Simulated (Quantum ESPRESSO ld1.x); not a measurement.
Mo38+, configuration [He] 2s2. All-electron calculation, scalar-relativistic Kohn-Sham, LDA (Slater exchange, Perdew-Zunger correlation), spin-polarised, spherical densities, point nucleus. Program: ld1.x of Quantum ESPRESSO 7.5.

Unscreened Slater integrals over Kohn-Sham orbitals (hartree). They are taken over the spin-up orbitals. Empty in this configuration: 2p, 3s.

F0(3s,3s): 2.7097
F0(3s,2p): 3.5390
G1(3s,2p): 0.38214
F0(3s,2s): 3.4474
G0(3s,2s): 0.30410
F0(3s,1s): 4.0755
G0(3s,1s): 0.22895
F0(2p,2p): 7.3952
F2(2p,2p): 3.5497
F0(2p,2s): 6.7091
G1(2p,2s): 3.7391
F0(2p,1s): 9.9630
G1(2p,1s): 1.9895
F0(2s,2s): 6.2857
F0(2s,1s): 8.8145
G0(2s,1s): 0.90468
F0(1s,1s): 26.886

Time and hardware: the run behind this took 0.64 s of wall time on one thread (processor not recorded).
